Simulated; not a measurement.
The numbers below are computed, except where a source is named.
Md4+, 97 electrons, occupied as [Rn] 5f11. Code: a radial shooting solver on a logarithmic mesh with Libxc functionals. Model: scalar-relativistic Kohn-Sham, PBE, spin-unpolarised, spherical densities, point nucleus.

Local quantities along the radius. ELF = 1/(1 + alpha^2) is the electron localisation function; alpha = (tau - tau_W)/tau_unif compares the Pauli kinetic energy density with that of the uniform gas. tau is taken from the large components.

```
   r/bohr * ELF (the largest magnitude, 0.999, reaches the edge; | marks zero)
 0.001461 |                                                      *
 0.001997 |                                                      *
 0.002706 |                                                      *
 0.003697 |                                                      *
  0.00501 |                                                     *
 0.006844 |                                                   *
 0.009276 |                                          *
  0.01267 |                         *
  0.01731 |                  *
  0.02346 |                            *
  0.03205 |                                       *
  0.04344 |                                    *
  0.05935 |                    *
  0.08043 |                         *
   0.1099 |                                      *
   0.1501 |                       *
   0.2035 |                       *
   0.2779 |                                      *
   0.3767 |                      *
   0.5146 |                       *
   0.6974 |                                 *
   0.9528 |                        *
    1.302 |                            *
    1.764 |                          *
     2.41 |        *
    3.266 *
    4.462 *
```

On this mesh the ELF has minima near r = 0.017, 0.069, 0.17, 0.44, 0.95 bohr, which separate the shells, and maxima near 0.037 (0.75), 0.11 (0.70), 0.28 (0.71), 0.70 (0.63), 1.5 (0.55).

The calculation behind this needed 0.29 s (wall time) on one thread of Arm Neoverse N1. The host was shared, so the time is rough.
